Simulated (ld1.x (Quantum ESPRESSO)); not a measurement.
thorium (Th): one change to a TM semilocal potential, before and after

- Element: thorium
- Generator: ld1.x (Quantum ESPRESSO) 7.5
- Type: norm-conserving Troullier–Martins (semilocal form)
- Functional: PBE
- Relativity: scalar-relativistic
- Frozen core: [Rn]
- Valence charge: 4
- Reference configuration: 5f0 6d2 7s2 7p0
- Partial waves: 7p (bound, empty): rc 3.15 bohr; 6d (bound): rc 3.00 bohr; 5f (bound, empty): rc 1.35 bohr; 7s (bound): rc 3.45 bohr
- Local potential: the s channel
- Core correction: a·sin(br)/r model core inside 0.70 bohr

Change: wave 6d (bound): rc 3.00 bohr becomes 6d (bound): rc 1.92 bohr.

Cutoffs: the cutoffs (Ry, on a coarse ladder) from which the occupation-weighted sum of valence levels, in a spherical-Bessel basis at the reference potential, stays within 10 and 1 mRy of its value at 400 Ry; they do not see the model core or the augmentation charge, which bear on the density cutoff. Errors are all-electron minus pseudo energies relative to the spin-unpolarised reference configuration.

Problem. What does the change do?

Solution. The potential gets harder (8 Ry and 10 Ry → 35 Ry and 45 Ry); the errors of the 6 common tests hardly move; neither file shows a bound ghost at the reference potential, the only one tested. A smaller radius makes the pseudo-wave follow the all-electron one further in, where it bends more sharply, so more plane waves are needed. A semilocal file is local in each channel, so a ghost entry of none says nothing of the separable form that plane-wave codes build from it.

| quantity | base | changed |
| --- | --- | --- |
| cutoff, loose | 8 Ry | 35 Ry |
| cutoff, tight | 10 Ry | 45 Ry |
| loose cutoff by channel (10 mRy a level) | d 8 Ry, s 6 Ry | d 30 Ry, s 6 Ry |
| bound ghosts | none | none |
| tests counted (converged, no solver errors) | 6 of 7 | 6 of 7 |
| error for 5f0 6d2 7s1 7p0, meV [ΔE 6.89 eV] | -9.3 | -9.4 |
| error for 5f0 6d2 7s0 7p0, meV [ΔE 19.07 eV] | -59 | -59 |
| error for 5f0 6d1 7s0 7p0, meV [ΔE 37.89 eV] | -248 | -246 |
| error for 5f0 6d2 7s1.5 7p0, meV [ΔE 2.81 eV] | -2.3 | -2.3 |
| error for 5f0 6d1 7s2 7p0, meV [ΔE 6.20 eV] | -39 | -38 |
| error for 5f0 6d3 7s0 7p0, meV [ΔE 7.80 eV] | -69 | -70 |
| s: phases at 3.74 bohr within 0.05 rad from the reference energy up to (Ry; the scan ends near 5) | 1.3 | 1.3 |
| p: phases at 3.74 bohr within 0.05 rad from the reference energy up to (Ry; the scan ends near 5) | 0.0 | 0.0 |
| d: phases at 3.74 bohr within 0.05 rad from the reference energy up to (Ry; the scan ends near 5) | 1.4 | 1.3 |
| f: phases at 3.74 bohr within 0.05 rad from the reference energy up to (Ry; the scan ends near 5) | 4.2 | 4.2 |

Base: The cutoffs count occupied waves only; the empty 5f level needs 90 Ry at the loose tolerance. Tests not counted: 5f0 6d2 7s0 7p1 (solver errors, printed error -49.0 eV). These tests converged, but a pseudo level misses the all-electron one widely, so the file describes the atom poorly there or has found another state: 5f0 6d1 7s0 7p0: empty 7p by 4.9 eV. Changed file: The cutoffs count occupied waves only; the empty 5f level needs 90 Ry at the loose tolerance. Tests not counted: 5f0 6d2 7s0 7p1 (solver errors, printed error -42.9 eV). These tests converged, but a pseudo level misses the all-electron one widely, so the file describes the atom poorly there or has found another state: 5f0 6d1 7s0 7p0: empty 7p by 4.9 eV.

Time and hardware: of two timed runs behind this, the shorter needed 2.3 s of wall time and the longer 2.4 s, on one thread (processor not recorded).
